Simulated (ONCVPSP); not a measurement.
**Logarithmic derivatives: nickel (Ni), ONCV**

- Element: nickel (Ni)
- Generator: ONCVPSP 4.0.1
- Type: optimised norm-conserving Vanderbilt (ONCV)
- Functional: PBE
- Relativity: scalar-relativistic
- Frozen core: [Ne]
- Valence charge: 18
- Reference configuration: 3s2 3p6 3d8 4s2
- Partial waves: 3s+4s: rc 1.30 bohr, ncon 4, nbas 9, qcut 10.3 1/bohr, 3 projectors, debl 3.7 Ha; 3p: rc 0.95 bohr, ncon 4, nbas 9, qcut 12 1/bohr, 1 projector; 3d: rc 1.55 bohr, ncon 3, nbas 8, qcut 11.7 1/bohr, 2 projectors, debl 1.8 Ha
- Local potential: polynomial inside 0.65 bohr (lpopt 5, dvloc0 3 Ha)
- Core correction: none

The phase is arctan(r·R′/R) of the radial function R(r), unwrapped; energies in Ha, scanned from -6 to 5 Ha. A pole is an energy at which the radial function vanishes at the test radius. The pseudo phase is shifted by a multiple of π to meet the all-electron one at the reference energy, and phase errors are pseudo minus all-electron; the curves can meet again beyond the range given. Levels narrower than the energy grid can be missing from the lists of poles.

```tsv
channel	radius (bohr)	reference energy (Ha)	poles, all-electron	poles, pseudo	unbroken range about the reference energy with phases within 0.05 rad	phase error 1 Ha above the reference energy (rad)
s	1.32	-0.21	-3.60	-3.60	the whole range	+0.000
p	0.97	-2.62	0.44	0.38	below 4.9	-0.001
d	1.57	-0.33	0.10	0.10	the whole range	-0.000
```

Phases in the p channel:

| E (Ha) | all-electron | pseudo |
| --- | --- | --- |
| -5.96 | 0.624 | 0.616 |
| -5.68 | 0.512 | 0.504 |
| -5.40 | 0.376 | 0.367 |
| -5.12 | 0.212 | 0.203 |
| -4.84 | 0.023 | 0.014 |
| -4.56 | -0.184 | -0.191 |
| -4.28 | -0.392 | -0.397 |
| -4.00 | -0.585 | -0.588 |
| -3.72 | -0.753 | -0.755 |
| -3.44 | -0.894 | -0.895 |
| -3.16 | -1.009 | -1.010 |
| -2.88 | -1.104 | -1.104 |
| -2.60 | -1.182 | -1.182 |
| -2.32 | -1.247 | -1.247 |
| -2.04 | -1.302 | -1.302 |
| -1.76 | -1.348 | -1.349 |
| -1.48 | -1.389 | -1.389 |
| -1.20 | -1.424 | -1.425 |
| -0.92 | -1.455 | -1.457 |
| -0.64 | -1.483 | -1.485 |
| -0.36 | -1.509 | -1.511 |
| -0.08 | -1.532 | -1.535 |
| 0.20 | -1.554 | -1.557 |
| 0.48 | -1.574 | -1.578 |
| 0.76 | -1.593 | -1.598 |
| 1.04 | -1.611 | -1.617 |
| 1.32 | -1.628 | -1.635 |
| 1.60 | -1.645 | -1.653 |
| 1.88 | -1.662 | -1.671 |
| 2.16 | -1.678 | -1.689 |
| 2.44 | -1.694 | -1.707 |
| 2.72 | -1.710 | -1.725 |
| 3.00 | -1.727 | -1.744 |
| 3.28 | -1.744 | -1.764 |
| 3.56 | -1.761 | -1.784 |
| 3.84 | -1.779 | -1.806 |
| 4.12 | -1.797 | -1.829 |
| 4.40 | -1.817 | -1.854 |
| 4.68 | -1.838 | -1.882 |
| 4.96 | -1.860 | -1.912 |

Cost: the ONCVPSP run behind this needed 3.4 s (wall time) on one thread (processor not recorded).
